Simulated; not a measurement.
Th IV, 87 electrons, occupied as [Xe] 4f14 5d10 5f1 6s1 6p6 7p1 (not the ground configuration).

Method: Dirac Kohn-Sham, PBEsol, spin-unpolarised, spherical densities, finite nucleus; open shells are shared between the two j in proportion to 2j + 1; Fermi nuclear charge, rms radius 5.7848 fm; computed with a radial shooting solver on a logarithmic mesh with Libxc functionals.

Energy parts (eV):
total: -721436.82
kinetic: 872276.49
electron-nucleus: -1849344.60
Hartree: 267927.34
exchange-correlation: -12296.06

Orbitals (lengths in bohr, moments of r in powers of bohr; r(90%) holds 90 % of the orbital's charge):
orbital      occ.  eigenvalue (eV)  r(90%)      <r^2>   <1/r>       <r^4>
1s1/2           2        -109655.0  0.0261  0.0002789   117.8   2.207e-07
2s1/2           2        -20334.89  0.0924   0.004122   29.65  0.00003027
2p1/2           2        -19615.04  0.0801   0.002850   29.63  0.00001739
2p3/2           4        -16184.19  0.0933   0.004018   22.21  0.00003172
3s1/2           2        -5114.213   0.225    0.02665   10.81    0.001079
3p1/2           2        -4782.824   0.216    0.02398   10.73   0.0009171
3p3/2           4        -3997.131   0.241    0.03014   8.774    0.001422
3d3/2           4        -3460.593   0.216    0.02268   8.678   0.0009059
3d5/2           6        -3299.263   0.223    0.02432   8.274    0.001028
4s1/2           2        -1303.894   0.475     0.1244   4.631     0.02221
4p1/2           2        -1154.870   0.479     0.1243   4.524     0.02272
4p3/2           4        -952.2889   0.530     0.1526   3.849     0.03401
4d3/2           4        -711.6531   0.540     0.1531   3.667     0.03630
4d5/2           6        -674.1650   0.556     0.1622   3.525     0.04064
4f5/2           6        -358.3994   0.572     0.1589   3.248     0.04569
4f7/2           8        -348.8419   0.580     0.1635   3.195     0.04831
5s1/2           2        -306.5574   0.987     0.5453   2.036      0.4180
5p1/2           2        -249.6611    1.04     0.5965   1.925      0.5095
5p3/2           4        -203.1611    1.15     0.7330   1.677      0.7700
5d3/2           4        -119.5977    1.33     0.9493   1.452       1.366
5d5/2           6        -112.7634    1.37      1.009   1.400       1.545
6s1/2           1         -70.7131    2.16      2.591  0.8704       9.470
6p1/2           2         -54.0146    2.40      3.178  0.7790       14.51
6p3/2           4         -45.7093    2.67      3.943  0.6863       22.33
5f5/2    0.428571         -28.8298    2.33      2.595  0.8886       12.78
5f7/2    0.571429         -28.1210    2.37      2.698  0.8706       13.82
7p1/2    0.333333         -18.8900    5.27      15.70  0.3389       339.3
7p3/2    0.666667         -17.1755    5.71      18.54  0.3094       468.6

The highest occupied level is 7p3/2 at -17.175 eV. The density falls to 0.001 e/bohr^3 at r = 4.68 bohr.

The calculation behind this needed 0.28 s of wall time on one thread of Arm Neoverse N1. The host was shared with other jobs, which can slow a run.
